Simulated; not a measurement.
Reactions of `NBCN`.

Program: an electronic-structure code. Geometries: PBE0-D4/def2-TZVP. ΔE: electronic, gas phase. CCSD(T)/CBS adds triple-zeta CCSD(T) − MP2 to the extrapolated MP2 energy (def2 sets, frozen cores). This one scheme is used for every species. One conformer a species, not always the lowest.

Question: Order these by ΔE at CCSD(T)/CBS, lowest first. (An estimate is asked.)
A. `NBCN` + CH₃OH → `COBCN` + NH₃
B. `NBCN` + `CCN` → `CCNBN` + CH₃NH₂
C. `NBCN` + `BNC` → `BN(C)CN` + `BN`
D. `NBCN` + `O[SiH2]F` → `NBO[SiH2]F` + CH₃NH₂
E. `NBCN` + CH₃NH₂ → `NBCCN` + NH₃

Answer: D (-1.32 eV), B (-1.09 eV), E (-0.61 eV), A (-0.17 eV), C (+0.33 eV).

Largest T1 diagnostic: 0.012, for `BN`.

Wall-clock times of runs on species here: PBE0-D4/def2-TZVP vibrational analysis (8 runs), 7.5 s to 2.8 min each. They ran on 2 to 4 threads of various AMD EPYC, Arm Neoverse and Intel Xeon processors (where recorded). Some shared hosts; development build.
